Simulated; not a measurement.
The numbers below are computed, except where a source is named.
All-electron atom: Es2+ in [Rn] 5f9 6d2 (not the ground configuration). Level of theory: Dirac Kohn-Sham, PBE, spin-unpolarised, spherical densities, point nucleus; open shells fill j = l - 1/2 first (a radial shooting solver on a logarithmic mesh with Libxc functionals).

Radial electron density D(r) = 4 pi r^2 rho(r):

```
   r/bohr * D(r) (the largest magnitude, 195, reaches the edge; | marks zero)
0.0006933 |     *
0.0009396 |        *
 0.001284 |            *
  0.00174 |                 *
 0.002377 |                        *
 0.003221 |                               *
   0.0044 |                                      *
 0.005964 |                                           *
 0.008147 |                                            *
  0.01104 |                                          *
  0.01508 |                                      *
  0.02044 |                                        *
  0.02793 |                                                 *
  0.03785 |                                                      *
  0.05171 |                                                *
  0.07008 |                                            *
  0.09574 |                                                    *
   0.1298 |                                                *
   0.1773 |                                  *
   0.2402 |                                       *
   0.3282 |                               *
   0.4448 |               *
   0.6077 |             *
   0.8236 |         *
    1.125 |     *
    1.525 |  *
    2.083 |*
    2.823 *
    3.857 *
    5.227 *
    7.141 *
```

D(r) has 4 maxima, at r = 0.00758, 0.0379, 0.106, 0.258 bohr, and minima at 0.0162, 0.0663, 0.186 bohr, inside which lie 2.12, 10.78, 30.21 electrons.

Time and hardware: the run behind this took 0.17 s (wall time) on one thread (processor not recorded).
